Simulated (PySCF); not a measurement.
C5H5Tl, charge -1, doublet, at a GFN2-xTB geometry (such geometries of metal compounds can be far from the true shape) (a state made from the parent by changing its charge; the spin is typed, not shown lowest) (core potentials on Tl) (in this run its highest filled SCF level lies above zero, so its values depend strongly on the basis, on diffuse functions most of all). Base run: B3LYP/def2-SVP (PySCF).

Here is a job for PySCF.
```python
from pyscf import gto, scf, dft

mol = gto.Mole()
mol.atom = '''
    Tl    0.499557    0.054329   -0.463854
    C    -0.570768   -1.210315    1.334609
    C    -1.770671   -1.013481    0.538046
    C    -2.045375    0.329748    0.399524
    C    -1.049261    1.129386    1.093325
    C    -0.109956    0.163419    1.802709
    H    -0.516387   -2.067958    2.009170
    H    -2.396079   -1.822619    0.171644
    H    -2.920849    0.743365   -0.092976
    H    -1.359546    2.054860    1.584000
    H     0.004970    0.299161    2.891068
'''
mol.basis = 'def2-svp'
mol.ecp = {'Tl': 'def2-svp'}
mol.charge = -1
mol.spin = 1
mol.verbose = 4
mol.build()

mf = dft.UKS(mol)
mf.xc = 'b3lyp'
mf.kernel()
```

Each row names what was changed in the base input (with any setting that the change needs).

| change | ΔE vs base (mEh) | fitting functions | outcome |
|---|---|---|---|
| base | 0.000 | - | converged |
| auxbasis = cc-pvqz-jkfit | - | - | input refused |
| auxbasis = def2-svp-ri | - | - | input refused |
| auxbasis = def2-universal-jkfit | -0.039 | 716 | converged |
| auxbasis = default (with mf = mf.density_fit()) | -0.039 | 716 | converged |
| auxbasis = even-tempered beta=1.6 | 0.013 | 1349 | converged |
| auxbasis = cc-pvtz-ri | - | - | input refused |
| auxbasis = cc-pvtz-jkfit | - | - | input refused |
| auxbasis = even-tempered beta=3.0 | -34.530 | 610 | converged |
| auxbasis = even-tempered beta=2.0 | -0.211 | 910 | converged |

A fitting set is made for a task (jfit for Coulomb, jkfit for Coulomb and exchange, ri for correlation) and for a family of orbital bases.

Open shells are given as the SCF converged; they aren't shown to be the lowest states, and a large step between rows can be another state.

- auxbasis = cc-pvqz-jkfit: ended with `pyscf.lib.exceptions.BasisNotFoundError: Basis set not found for Tl in cc-pvqz-jkfit`
- auxbasis = def2-svp-ri: ended with `pyscf.lib.exceptions.BasisNotFoundError: Basis set not found for Tl in def2-svp-ri`
- auxbasis = cc-pvtz-ri: ended with `pyscf.lib.exceptions.BasisNotFoundError: Basis set not found for Tl in cc-pvtz-ri`
